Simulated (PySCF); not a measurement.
Al(H)2(OH)(NH3) (AlH6NO), SMILES N.[OH][AlH2] (of its parts, which are bonded in the computed structure), neutral, multiplicity 1. Atoms are numbered in the order given.

```xyz
9

Al     0.6695    -0.2692     0.0000
H      1.4877    -0.1613     1.3659
H      1.4877    -0.1613    -1.3659
O     -0.7890    -1.2122     0.0000
H     -0.8222    -2.1676     0.0000
N     -0.3907     1.4818     0.0000
H     -0.9920     1.4948    -0.8193
H      0.1747     2.3249     0.0000
H     -0.9920     1.4948     0.8193
```
Charge 0, spin multiplicity 1.

Coordinates come from a B3LYP-D3(BJ)/def2-TZVP optimisation. The geometry has at least one imaginary mode, so it is a saddle point at that level.

These are PBE0/pcSseg-1 (PySCF) values and carry that method's errors.

GIAO shieldings, no solvent; atoms alike by connectivity are averaged. δ = σ(ref) − σ: ¹H against TMS (σ = 31.56 ppm); ¹⁷O against H2O (σ = 334.2 ppm); ¹⁵N against NH3 (σ = 267.4 ppm), references at their B3LYP-D3(BJ)/def2-TZVP geometries, non-relativistic.

### Question
Estimate the chemical shifts. (The exact figures need the calculation; the answer reports its results.)

### Answer

```csv
nucleus,atoms,count,δ (ppm)
¹H,"H2, H3",2,4.43
¹H,"H7, H8, H9",3,2.04
¹H,H5,1,0.25
¹⁷O,O4,1,9.1
¹⁵N,N6,1,34.4
```
